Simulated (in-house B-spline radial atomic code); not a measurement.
Inner levels of copernicium as electrons are removed. A shift is the extra binding of the orbital against the neutral atom ([Rn] 5f14 6d10 7s2). The density at the nucleus is averaged over the nuclear charge. Computed with an all-electron radial atomic-structure program (B-spline basis): Dirac-Hartree-Fock, jj configuration that fills j = l - 1/2 first, finite nuclei.

For ions that NIST doesn't list, the configuration is carried over from the isoelectronic series.

A number in brackets counts the electrons of a j subshell.

```
  ion                         configuration  shift of 4f5/2 (eV)  shift of 3p3/2 (eV)  shift of 4d3/2 (eV)  radius of 4f5/2 (bohr)  radius of 3p3/2 (bohr)  radius of 4d3/2 (bohr)  Σ<r²> (bohr²)  change of density at nucleus (bohr⁻³)
Cn32+           [Xe] 4f14 5d10 5f5/2(1) 6s1               923.73               948.57               922.14                 0.24692                 0.12234                 0.25677          9.101                                 1553.4
Cn33+               [Xe] 4f14 5d10 5f5/2(1)                961.4               987.47               959.69                 0.24677                 0.12234                 0.25666         8.3986                               -18174.4
Cn34+                        [Xe] 4f14 5d10              1008.91              1038.28              1007.44                 0.24648                 0.12233                 0.25643         7.9671                               -16938.4
Cn35+           [Xe] 4f14 5d3/2(4) 5d5/2(5)              1058.97              1091.11              1057.35                 0.24615                 0.12231                  0.2562         7.5755                               -15137.5
Cn36+           [Xe] 4f14 5d3/2(4) 5d5/2(4)              1109.58              1144.58              1107.79                 0.24581                 0.12229                 0.25596         7.1928                               -13289.9
Cn37+           [Xe] 4f14 5d3/2(4) 5d5/2(3)              1160.73               1198.7              1158.76                 0.24547                 0.12226                 0.25572         6.8185                               -11397.7
Cn38+           [Xe] 4f14 5d3/2(4) 5d5/2(2)              1212.42              1253.45              1210.26                 0.24511                 0.12224                 0.25547         6.4525                                -9461.2
Cn39+           [Xe] 4f14 5d3/2(4) 5d5/2(1)                    ?                    ?                    ?                       ?                       ?                       ?              ?                                      ?
Cn40+                    [Xe] 4f14 5d3/2(4)               1317.4              1364.85              1314.82                 0.24438                  0.1222                 0.25496         5.7439                                -5448.4
Cn41+                    [Xe] 4f14 5d3/2(3)              1371.48              1423.05              1367.87                 0.24396                 0.12217                 0.25506         5.4173                                -3142.7
Cn42+                    [Xe] 4f14 5d3/2(2)              1426.08              1481.89              1421.43                 0.24353                 0.12215                 0.25482         5.0975                                 -787.4
Cn43+                    [Xe] 4f14 5d3/2(1)               1481.2              1541.38              1475.48                 0.24309                 0.12212                 0.25456         4.7843                                 1616.7
Cn44+                             [Xe] 4f14              1536.85              1601.49              1530.02                 0.24265                 0.12209                  0.2543         4.4775                                 4068.4
Cn45+  [Kr] 4d10 4f14 5s2 5p1/2(2) 5p3/2(3)              1593.83              1661.86              1586.63                 0.24224                 0.12208                   0.254         4.1867                                 7073.8
Cn46+  [Kr] 4d10 4f14 5s2 5p1/2(2) 5p3/2(2)              1651.26              1722.74              1643.66                 0.24182                 0.12207                  0.2537         3.9008                                10128.7
Cn47+  [Kr] 4d10 4f14 5s2 5p1/2(2) 5p3/2(1)              1709.13              1784.14              1701.12                 0.24139                 0.12205                 0.25338         3.6197                                13232.6
Cn48+           [Kr] 4d10 4f14 5s2 5p1/2(2)              1767.43              1846.06              1759.01                 0.24096                 0.12204                 0.25307         3.3432                                16387.4
Cn49+           [Kr] 4d10 4f14 5s2 5p1/2(1)                    ?                    ?                    ?                       ?                       ?                       ?              ?                                      ?
Cn50+                    [Kr] 4d10 4f14 5s2              1896.08              1986.06               1885.8                 0.23974                 0.12197                 0.25201         2.9124                                -4772.7
Cn51+                    [Kr] 4d10 4f14 5s1                    ?                    ?                    ?                       ?                       ?                       ?              ?                                      ?
Cn52+                        [Kr] 4d10 4f14              2027.25              2127.37              2015.53                  0.2386                  0.1219                 0.25109         2.4992                                -122941
```

Fill in the row of Cn39+.

shift of 4f5/2 (eV): 1264.65; shift of 3p3/2 (eV): 1308.83; shift of 4d3/2 (eV): 1262.28; radius of 4f5/2 (bohr): 0.24475; radius of 3p3/2 (bohr): 0.12222; radius of 4d3/2 (bohr): 0.25522; Σ<r²> (bohr²): 6.0943; change of density at nucleus (bohr⁻³): -7478.1.

Fill in the row of Cn49+.

shift of 4f5/2 (eV): 1831.52; shift of 3p3/2 (eV): 1915.77; shift of 4d3/2 (eV): 1822.18; radius of 4f5/2 (bohr): 0.24035; radius of 3p3/2 (bohr): 0.122; radius of 4d3/2 (bohr): 0.25254; Σ<r²> (bohr²): 3.126; change of density at nucleus (bohr⁻³): 5939.1.

Fill in the row of Cn51+.

shift of 4f5/2 (eV): 1961.45; shift of 3p3/2 (eV): 2056.45; shift of 4d3/2 (eV): 1950.46; radius of 4f5/2 (bohr): 0.23917; radius of 3p3/2 (bohr): 0.12193; radius of 4d3/2 (bohr): 0.25155; Σ<r²> (bohr²): 2.7043; change of density at nucleus (bohr⁻³): -63253.5.

Cost: 22 timed runs behind this took 0.59 to 2.6 s of wall time each (median 0.94 s), on one thread (processor not recorded).
